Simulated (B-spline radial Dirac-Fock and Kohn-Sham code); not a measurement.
# How the binding energies of Fr⁶³⁺ add up

System: francium as Fr⁶³⁺, [Ar] 3d6; nuclear rms radius 5.6951 fm (A = 223).

Input file task.json (cfg lists n, l and occupation; rrms is the nuclear radius in fm):

```json
{"items": [{
  "Z": 87,
  "q": 63,
  "cfg": [[1, 0, 2], [2, 0, 2], [2, 1, 6], [3, 0, 2], [3, 1, 6], [3, 2, 6]],
  "A": 223,
  "rrms": 5.6951,
  "do": ["binding"]
}]}
```

Command: `python xray_run.py task.json out`

These are calculated numbers from a B-spline atomic structure program; the model is Dirac-Fock (average of configuration) total-energy differences with a finite nucleus, the Breit interaction including its frequency dependence, and self-energy and vacuum-polarisation corrections. Electron correlation is not included. Energies are counted from the vacuum level.

All terms are in eV, carry their sign (relaxation lowers the binding energy) and add up to the binding energy; ⟨r⟩ is the mean radius of the orbital in the initial state.

| subshell | −ε (Koopmans) | relaxation | Breit | QED | binding energy | ⟨r⟩ (bohr) |
| --- | --- | --- | --- | --- | --- | --- |
| K | 106277.0 | -49.05 | -395.22 | -210.47 | 105622.3 | 0.015 |
| L1 | 23103.9 | -15.32 | -48.65 | -34.08 | 23005.8 | 0.061 |
| L2 | 22399.5 | -19.36 | -78.90 | -2.03 | 22299.2 | 0.050 |
| L3 | 19457.5 | -15.62 | -43.81 | -4.37 | 19393.7 | 0.059 |
| M1 | 8626.1 | -2.23 | -11.21 | -8.74 | 8603.9 | 0.154 |
| M2 | 8325.0 | -2.80 | -18.16 | -0.89 | 8303.1 | 0.145 |
| M3 | 7590.8 | -2.12 | -9.89 | -1.38 | 7577.4 | 0.160 |
| M4,5 | 7083.5 | -2.97 | -6.53 | 0.20 | 7074.2 | 0.142 |

For the deepest level, K (1s), the Breit terms make up -0.374 % of the binding energy, QED -0.199 % and orbital relaxation -0.046 %.

Spin-orbit splittings: 2p 2905.5 eV, 3p 725.7 eV.

Going to the tabulated ground configuration of the next ion removes an electron from M4,5 (3d), computed at 7074.2 eV. NIST lists 7013 ± 19 eV as the ionisation energy of this species (theoretical), -61.18 eV from the computed value. Where a p, d or f shell is open in either ion the computed value averages over both j values and all terms, while the table refers to the lowest levels; that difference holds spin-orbit splitting (largest in heavy or highly charged ions), term energies where several electrons share open shells, and correlation, and it can reach 10 % or more.
